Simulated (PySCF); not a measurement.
PySCF input (TPSSh/def2-TZVPD):

```python
from pyscf import gto, scf, dft

mol = gto.M(
    atom='''
    In   -0.00000000   -0.00000000   -0.03780298
    H     0.00000000    0.00000000    1.85234582
    ''',
    basis='def2-tzvpd',
    ecp='def2-tzvp',
    charge=1,
    spin=1,
    symmetry='C2v',
    verbose=4,
)

mf = dft.UKS(mol, xc='tpssh').density_fit(auxbasis='def2-universal-jkfit')
mf.grids.level = 3
mf.conv_tol = 1e-9
mf.max_cycle = 100
mf.max_memory = 1500
mf.kernel()
if not mf.converged:
    mf = mf.newton()
    mf.kernel(mf.make_rdm1())
mf.analyze()
```

Output:

```
ECP def2-tzvp not found for  H
PySCF version 2.14.0

[INPUT] verbose = 4
[INPUT] num. atoms = 2
[INPUT] num. electrons = 21
[INPUT] charge = 1
[INPUT] spin (= nelec alpha-beta = 2S) = 1
[INPUT] symmetry C2v subgroup None
[INPUT] Mole.unit = angstrom
[INPUT] Symbol           X                Y                Z      unit          X                Y                Z       unit  Magmom
[INPUT]  1 In     0.000000000000   0.000000000000  -0.037802980000 AA    0.000000000000   0.000000000000  -0.071437278892 Bohr   0.0
[INPUT]  2 H      0.000000000000   0.000000000000   1.852345820000 AA    0.000000000000   0.000000000000   3.500426287783 Bohr   0.0

nuclear repulsion = 5.87928391104446
point group symmetry = Coov, use subgroup C2v
symmetry origin: [ 0.0000000e+00  0.0000000e+00 -7.5589045e-09]
symmetry axis x: [1. 0. 0.]
symmetry axis y: [0. 1. 0.]
symmetry axis z: [0. 0. 1.]
num. orbitals of irrep A1 = 29
num. orbitals of irrep A2 = 6
num. orbitals of irrep B1 = 15
num. orbitals of irrep B2 = 15
number of shells = 23
number of NR pGTOs = 108
number of NR cGTOs = 65
basis = def2-tzvpd
ecp = def2-tzvp

******** <class 'pyscf.df.df_jk.DFSymAdaptedUKS'> ********
method = DFSymAdaptedUKS
initial guess = minao
damping factor = 0
level_shift factor = 0
DIIS = <class 'pyscf.scf.diis.CDIIS'>
diis_start_cycle = 1
diis_space = 8
diis_damp = 0
SCF conv_tol = 1e-09
SCF conv_tol_grad = None
SCF max_cycles = 100
direct_scf = False
number electrons alpha = 11  beta = 10
XC library pyscf.dft.libxc version 7.1.2
    S. Lehtola, C. Steigemann, M. J. T. Oliveira, and M. A. L. Marques,  SoftwareX 7, 1–5 (2018)
XC functionals = tpssh
    V. N. Staroverov, G. E. Scuseria, J. Tao, and J. P. Perdew,  J. Chem. Phys. 119, 12129 (2003)
radial grids:
    Treutler-Ahlrichs [JCP 102, 346 (1995); DOI:10.1063/1.469408] (M4) radial grids

becke partition: Becke, JCP 88, 2547 (1988); DOI:10.1063/1.454033
pruning grids: <function nwchem_prune>
grids dens level: 3
symmetrized grids: C2v
atomic radii adjust function: <function treutler_atomic_radii_adjust>
small_rho_cutoff = 0
Freeze 0 electrons in irreps []
    21 free electrons in irreps A1 A2 B1 B2
Set gradient conv threshold to 3.16228e-05
[...]
beta  HOMO (A1) = -0.586858475374055  LUMO (A1) = -0.384597333595394
  HOMO = -0.491487591703  LUMO = -0.384597333595  gap/eV = 2.90863
Extra cycle  E= -190.35516170306  delta_E= -1.28e-12  |g|= 3.85e-07  |ddm|= 5.97e-06
converged SCF energy = -190.35516170306  <S^2> = 0.76534917  2S+1 = 2.0152907
**** SCF Summaries ****
Total Energy =                        -190.355161703060446
Nuclear Repulsion Energy =               5.879283911044464
One-electron Energy =                 -341.011422804805989
Two-electron Energy =                  144.776977190701075
Two-electron Coulomb Energy =          161.522180629508057
DFT Exchange-Correlation Energy =      -16.745203438806968
HOMO-LUMO gap [eV] =                     2.908632075137396
Wave-function symmetry = A1
alpha occupancy for each irrep:     A1   A2   B1   B2
                                     6    1    2    2
beta  occupancy for each irrep:     A1   A2   B1   B2
                                     5    1    2    2
**** MO energy ****
alpha MO #1 (A1 #1), energy= -4.8739712943903 occ= 1
alpha MO #2 (B1 #1), energy= -3.289444516469 occ= 1
alpha MO #3 (B2 #1), energy= -3.28944451646899 occ= 1
alpha MO #4 (A1 #2), energy= -3.28418212515768 occ= 1
alpha MO #5 (A1 #3), energy= -0.998125805063031 occ= 1
alpha MO #6 (A2 #1), energy= -0.998125797971597 occ= 1
alpha MO #7 (A1 #4), energy= -0.997612656192887 occ= 1
alpha MO #8 (B1 #2), energy= -0.994207083190622 occ= 1
alpha MO #9 (B2 #2), energy= -0.994207083190624 occ= 1
alpha MO #10 (A1 #5), energy= -0.636669777139661 occ= 1
alpha MO #11 (A1 #6), energy= -0.491487591702776 occ= 1
alpha MO #12 (B1 #3), energy= -0.301557999168964 occ= 0
alpha MO #13 (B2 #3), energy= -0.301557999168964 occ= 0
alpha MO #14 (A1 #7), energy= -0.201935115708777 occ= 0
alpha MO #15 (A1 #8), energy= -0.132276558339114 occ= 0
alpha MO #16 (B1 #4), energy= -0.103357512540381 occ= 0
alpha MO #17 (B2 #4), energy= -0.103357512540379 occ= 0
alpha MO #18 (A1 #9), energy= -0.08891705575834 occ= 0
alpha MO #19 (A1 #10), energy= -0.0880585741506343 occ= 0
alpha MO #20 (A2 #2), energy= -0.0880585456432232 occ= 0
alpha MO #21 (B1 #5), energy= -0.0693700485931097 occ= 0
alpha MO #22 (B2 #5), energy= -0.0693700485931106 occ= 0
alpha MO #23 (A1 #11), energy= -0.0433176260883519 occ= 0
alpha MO #24 (B1 #6), energy= 0.0221434208594773 occ= 0
alpha MO #25 (B2 #6), energy= 0.02214342085948 occ= 0
alpha MO #26 (A1 #12), energy= 0.0398638188770777 occ= 0
alpha MO #27 (A1 #13), energy= 0.0574735377937081 occ= 0
alpha MO #28 (A2 #3), energy= 0.0574735483794691 occ= 0
alpha MO #29 (B1 #7), energy= 0.0790467388641289 occ= 0
alpha MO #30 (B2 #7), energy= 0.0790467388641289 occ= 0
alpha MO #31 (A1 #14), energy= 0.0812106422107455 occ= 0
alpha MO #32 (A1 #15), energy= 0.154293522126681 occ= 0
alpha MO #33 (A1 #16), energy= 0.257974912297755 occ= 0
alpha MO #34 (B1 #8), energy= 0.302312891221351 occ= 0
alpha MO #35 (B2 #8), energy= 0.302312891221349 occ= 0
alpha MO #36 (A1 #17), energy= 0.386165825279991 occ= 0
alpha MO #37 (A2 #4), energy= 0.447920697158953 occ= 0
alpha MO #38 (A1 #18), energy= 0.447920721949911 occ= 0
alpha MO #39 (B1 #9), energy= 0.453221956980569 occ= 0
alpha MO #40 (B2 #9), energy= 0.453221956980567 occ= 0
alpha MO #41 (B1 #10), energy= 0.494706793616343 occ= 0
alpha MO #42 (B2 #10), energy= 0.494706793616346 occ= 0
alpha MO #43 (A1 #19), energy= 0.640313327007402 occ= 0
alpha MO #44 (A1 #20), energy= 0.767933645732146 occ= 0
alpha MO #45 (A2 #5), energy= 0.767933662907339 occ= 0
alpha MO #46 (B1 #11), energy= 0.772115886525255 occ= 0
alpha MO #47 (B2 #11), energy= 0.772115886525255 occ= 0
alpha MO #48 (A1 #21), energy= 0.7742428698728 occ= 0
alpha MO #49 (B1 #12), energy= 1.4103845347986 occ= 0
alpha MO #50 (B2 #12), energy= 1.4103845347986 occ= 0
alpha MO #51 (A1 #22), energy= 1.783165080111 occ= 0
alpha MO #52 (B1 #13), energy= 1.88919330027162 occ= 0
alpha MO #53 (B2 #13), energy= 1.88919330027162 occ= 0
alpha MO #54 (A2 #6), energy= 1.8920056744839 occ= 0
alpha MO #55 (A1 #23), energy= 1.89200571068823 occ= 0
alpha MO #56 (B1 #14), energy= 1.96093785217081 occ= 0
alpha MO #57 (B2 #14), energy= 1.96093785217081 occ= 0
alpha MO #58 (A1 #24), energy= 1.97716764578554 occ= 0
alpha MO #59 (A1 #25), energy= 2.45249774420707 occ= 0
alpha MO #60 (A1 #26), energy= 2.59749164313797 occ= 0
alpha MO #61 (A1 #27), energy= 37.3461360634756 occ= 0
alpha MO #62 (B1 #15), energy= 38.4774169605717 occ= 0
alpha MO #63 (B2 #15), energy= 38.4774169605717 occ= 0
alpha MO #64 (A1 #28), energy= 38.5879239692573 occ= 0
alpha MO #65 (A1 #29), energy= 124.814995607561 occ= 0
beta  MO #1 (A1 #1), energy= -4.87259118373386 occ= 1
beta  MO #2 (B1 #1), energy= -3.28837034766583 occ= 1
beta  MO #3 (B2 #1), energy= -3.28837034766582 occ= 1
beta  MO #4 (A1 #2), energy= -3.28233346344198 occ= 1
beta  MO #5 (A1 #3), energy= -0.995931868429222 occ= 1
beta  MO #6 (A2 #1), energy= -0.995931863679168 occ= 1
beta  MO #7 (A1 #4), energy= -0.991290485612772 occ= 1
beta  MO #8 (B1 #2), energy= -0.990859698292346 occ= 1
beta  MO #9 (B2 #2), energy= -0.990859698292345 occ= 1
beta  MO #10 (A1 #5), energy= -0.586858475374055 occ= 1
beta  MO #11 (A1 #6), energy= -0.384597333595394 occ= 0
beta  MO #12 (B1 #3), energy= -0.289128619429078 occ= 0
beta  MO #13 (B2 #3), energy= -0.289128619429078 occ= 0
beta  MO #14 (A1 #7), energy= -0.160399011758583 occ= 0
beta  MO #15 (A1 #8), energy= -0.123449965027426 occ= 0
beta  MO #16 (B1 #4), energy= -0.0893152860390249 occ= 0
beta  MO #17 (B2 #4), energy= -0.0893152860390258 occ= 0
beta  MO #18 (A2 #2), energy= -0.0828778143522473 occ= 0
beta  MO #19 (A1 #9), energy= -0.0828777644847909 occ= 0
beta  MO #20 (A1 #10), energy= -0.0711069492363912 occ= 0
beta  MO #21 (B1 #5), energy= -0.0625827662694056 occ= 0
beta  MO #22 (B2 #5), energy= -0.0625827662694025 occ= 0
beta  MO #23 (A1 #11), energy= -0.0245921657766885 occ= 0
beta  MO #24 (B1 #6), energy= 0.03887744213386 occ= 0
beta  MO #25 (B2 #6), energy= 0.0388774421338631 occ= 0
beta  MO #26 (A1 #12), energy= 0.0495872219714792 occ= 0
beta  MO #27 (A2 #3), energy= 0.062255085996056 occ= 0
beta  MO #28 (A1 #13), energy= 0.0622551839483867 occ= 0
beta  MO #29 (B1 #7), energy= 0.0968871265983173 occ= 0
beta  MO #30 (B2 #7), energy= 0.0968871265983169 occ= 0
beta  MO #31 (A1 #14), energy= 0.0983427161070827 occ= 0
beta  MO #32 (A1 #15), energy= 0.180238393002327 occ= 0
beta  MO #33 (A1 #16), energy= 0.27792571910768 occ= 0
beta  MO #34 (B1 #8), energy= 0.308181997316308 occ= 0
beta  MO #35 (B2 #8), energy= 0.30818199731631 occ= 0
beta  MO #36 (A1 #17), energy= 0.420710516314049 occ= 0
beta  MO #37 (A2 #4), energy= 0.461380665419028 occ= 0
```
